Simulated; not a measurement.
Saddle search on C₂H₈OSi, closed shell by partitioned rational-function steps on PBE0-D4/def2-TZVP gradients, from this start:

Si1  (-0.293, 0.727, 0.375)
O2  (1.397, -0.591, 0.370)
C3  (0.528, -1.340, 0.923)
H4  (-0.720, -0.683, 1.049)
H5  (0.522, 1.492, 1.351)
H6  (-1.709, 1.249, 0.595)
C7  (-0.104, 0.734, -1.479)
H8  (0.571, -1.558, 2.019)
H9  (0.074, -2.196, 0.365)
H10  (-0.650, 1.595, -1.898)
H11  (-0.566, -0.179, -1.890)
H12  (0.951, 0.749, -1.779)
(Å)

```
step  energy less the last (meV)  largest force (eV/Å)  curvature followed (eV/Å²)
   1                        15.7                 0.454                       -9.35
   2                         4.4                 0.208                       -9.30
   3                         7.3                 0.504                       -9.31
   4                        28.1                 1.311                       -9.34
   5                        14.8                 1.018                       -9.34
   6                         2.6                 0.345                       -9.34
   7                         0.5                 0.024                       -9.34
   8                         0.2                 0.023                       -9.34
   9                         0.1                 0.030                       -9.35
  10                         0.0                 0.021                       -9.36
  11                         0.0                 0.015                       -9.37
```

The search ended at:

```csv
atom,x (Å),y (Å),z (Å)
Si1,-0.2973,0.6915,0.3560
O2,1.3686,-0.6858,0.2810
C3,0.5166,-1.3573,0.9489
H4,-0.7662,-0.7238,0.9497
H5,0.5530,1.3999,1.3324
H6,-1.6829,1.2466,0.6170
C7,-0.1040,0.7699,-1.4869
H8,0.5708,-1.3888,2.0532
H9,0.0855,-2.2857,0.5291
H10,-0.6920,1.6100,-1.8676
H11,-0.4935,-0.1456,-1.9388
H12,0.9412,0.8692,-1.7740
```

Timing: the run behind this (12 atoms in its input) took 20 s (wall time) on 4 threads of Arm Neoverse V1. Launch command: `dft run in.yaml --threads 4 --pin off --events-out ev --progress --plain --max-ram 9574MiB`. The host was shared, so the time is rough. The program was a development build.
